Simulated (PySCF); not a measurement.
PySCF was given this input for the isopropyl radical, with one C–H bond (C2–H5) stretched to 1.6 times its relaxed length:
```python
from pyscf import gto, scf, dft

mol = gto.Mole()
mol.atom = '''
    C    -0.080734    0.514254    0.002024
    C     0.044777   -0.197533    1.290932
    C     0.044453   -0.188022   -1.292255
    H    -0.463600    1.520729    0.005251
    H     0.619853    0.871187    2.543954
    H     0.430184    0.478883   -2.064031
    H    -0.922652   -0.592384    1.631684
    H     0.725273   -1.044071    1.204624
    H     0.703359   -1.051180   -1.205875
    H    -0.927738   -0.554586   -1.649926
'''
mol.basis = 'sto-3g'
mol.charge = 0
mol.spin = 1
mol.verbose = 4
mol.build()

mf = dft.UKS(mol)
mf.xc = 'pbe0'
mf.kernel()
```

Q: What does this run give for the Mulliken (on the basis functions themselves) charges in atom order, HOMO energy, total energy, nuclear repulsion energy, <S^2>, number of basis functions?

A: 
- Mulliken (on the basis functions themselves) charges in atom order: C1 -0.06, C2 -0.17, C3 -0.25, H4 0.07, H5 -0.01, H6 0.09, H7 0.08, H8 0.08, H9 0.09, H10 0.09
- HOMO energy: -3.55 eV
- total energy: -116.7927 Eh
- nuclear repulsion energy: 74.1625 Eh
- <S^2>: 0.785
- number of basis functions: 22

These values belong to the state on which the SCF converged, which isn't shown to be the lowest.
